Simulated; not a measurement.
Trial structure: W(O)2(OH)2 (intended: bonds 2 H–O, 4 O–W), every atom displaced at random, sigma 0.20 A.

```xyz
7

W      0.4476    -0.1957    -0.0122
O      1.6064     0.6306    -1.1210
O      1.1450    -0.8395     1.3776
O     -0.3737    -1.1813    -1.0272
H     -0.7906    -1.9639    -1.3807
O     -0.6245     1.3076     0.6062
H     -1.4101     2.2422     1.5572
```
Charge 0, spin multiplicity 3.

Method: PBE0/def2-TZVP with def2 ECPs, unrestricted.

After 21 energy evaluations the energy has fallen by 47.6 kcal/mol and it ends as separated HO4W + H (closest contact O6···H7 3.5 Å). The end point (C1): very flat minimum (lowest mode 6i cm⁻¹; its symmetry is not resolved).

Final geometry:
```xyz
7

W      0.5745    -0.2606    -0.2456
O      1.8558     0.4995    -1.0986
O      1.1847    -1.1052     1.1078
O     -0.3783    -1.4023    -1.3910
H     -0.6319    -2.3138    -1.2294
O     -0.4745     1.1541     0.3941
H     -2.1301     3.4283     2.4626
```

Another start of this set ends 37.0 kcal/mol lower at this level (the intended structure, bonds 2 H–O, 4 O–W; C1). At the end point <S²> = 2.02. Spin–orbit coupling is left out, which matters for heavy atoms. The multiplicity was held at 3; other spin states were not compared, and one may lie lower. Which piece holds the spin is not read from the run. Distances between the pieces and their soft modes are only loosely converged. Bonds are judged by distance (1.2 times the sum of covalent radii, 1.32 for bridging hydrogen, 1.5 where pieces are held stiffly; atoms across a flat four-ring of two O, N, S or halogen bridges, and doubly bridged s-block atoms, are not joined).
